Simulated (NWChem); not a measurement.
```tsv
	SMILES	formula	geometry optimised at
A	[SH][CdH]	CdH2S	PBE-D3(BJ)/def2-SVP
B	[OH][Sr][Cl]	SrHOCl	PBE0/def2-SVP
C	[NH2][SnH2][Cl]	SnNH4Cl	PBE0/def2-SVP
D	OCB(O)O	CH5BO3	B3LYP/6-31G* (spherical d)
```

Rank by lowest singlet excitation energy, lowest first, as NWChem gives it at PBE/def2-SVP, full TDDFT; def2 core potentials past Kr. Flexible species stand in one conformer each, which need not be the lowest.

B (3.46 eV), A (4.30 eV), C (5.27 eV), D (6.32 eV)
